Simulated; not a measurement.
All-electron atom: Po III in [Hg] 6p2.

Method: Dirac Kohn-Sham, PW91, spin-unpolarised, spherical densities, point nucleus; open shells fill j = l - 1/2 first; computed with a radial shooting solver on a logarithmic mesh with Libxc functionals.

Energy parts (hartree):
| part | energy |
|---|---|
| total | -22248.9133 |
| kinetic | 26152.8798 |
| electron-nucleus | -56467.8038 |
| Hartree | 8474.6388 |
| exchange-correlation | -408.6281 |

Orbitals (lengths in bohr, moments of r in powers of bohr; r(90%) holds 90 % of the orbital's charge):
orbital  occ.  eigenvalue (hartree)  r(90%)
1s1/2       2             -3422.790  0.0285
2s1/2       2             -617.6889   0.102
2p1/2       2             -593.6864  0.0887
2p3/2       4             -503.3693   0.101
3s1/2       2             -150.3692   0.248
3p1/2       2             -139.5301   0.239
3p3/2       4             -119.2379   0.263
3d3/2       4             -101.5724   0.237
3d5/2       6             -97.28891   0.243
4s1/2       2             -35.45421   0.530
4p1/2       2             -30.72282   0.538
4p3/2       4             -25.68762   0.587
4d3/2       4             -18.01693   0.607
4d5/2       6             -17.07780   0.623
4f5/2       6              -7.10155   0.672
5s1/2       2              -6.93375    1.15
4f7/2       8              -6.88182   0.682
5p1/2       2              -5.26872    1.23
5p3/2       4              -4.26955    1.36
5d3/2       4              -1.92682    1.71
5d5/2       6              -1.79971    1.78
6s1/2       2              -1.22246    2.85
6p1/2       2              -0.84486    3.37
6p3/2       0              -0.72872    3.75

The highest occupied level is 6p1/2 at -22.990 eV. For comparison, the ionisation energy in NIST's Atomic Spectra Database is 27 eV (semi-empirical). In exact Kohn-Sham theory the highest level is minus the ionisation energy, but local and semilocal functionals leave it too shallow, through self-interaction and a potential that decays too fast; potentials with the right tail come closer.

Beside tabulated values, note that spin-unpolarised runs miss the spin-polarisation part of the exchange energy of open shells.

Run time: the run behind this took 0.21 s of wall time on one thread (processor not recorded).
